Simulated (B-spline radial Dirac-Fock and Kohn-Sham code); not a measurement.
Relativistic shifts of the levels of Rn³⁺

System: Rn³⁺, 1s2 2s2 2p6 3s2 3p6 3d10 4s2 4p6 4d10 4f14 5s2 5p6 5d10 6s2 6p3.

Both columns are ΔSCF binding energies of the configuration average from a B-spline atomic structure program: non-relativistic Hartree-Fock with a point nucleus, and Dirac-Fock with a finite nucleus and the Coulomb interaction alone, averaged over the two j levels with weights 2j+1.

```tsv
shell	Hartree-Fock (eV)	Dirac-Fock (eV)	shift (eV)	shift (%)
1s	87849.2	99013.8	+11164.62	+12.71
2s	15133.7	18172.6	+3038.92	+20.08
2p	14579.1	15613.9	+1034.84	+7.10
3s	3769.1	4539.3	+770.13	+20.43
3p	3502.7	3794.6	+291.96	+8.34
3d	3010.4	2982.6	-27.83	-0.92
4s	942.1	1142.2	+200.15	+21.25
4p	821.5	892.0	+70.51	+8.58
4d	599.4	587.9	-11.55	-1.93
4f	293.5	265.6	-27.92	-9.51
5s	214.9	256.2	+41.24	+19.19
5d	90.97	85.45	-5.52	-6.07
6s	49.17	56.00	+6.84	+13.91
6p	38.03	39.08	+1.04	+2.75
```

Relativity binds 1s, 2s, 2p, 3s, 3p, 4s, 4p, 5s, 6s, 6p more strongly, among those listed most of all 4s in relative terms, and 3d, 4d, 4f, 5d more weakly, because the contracted s and p shells screen the nucleus better.

Values without a named source are computed, but for edge energies of neutral atoms, which are taken from tables.
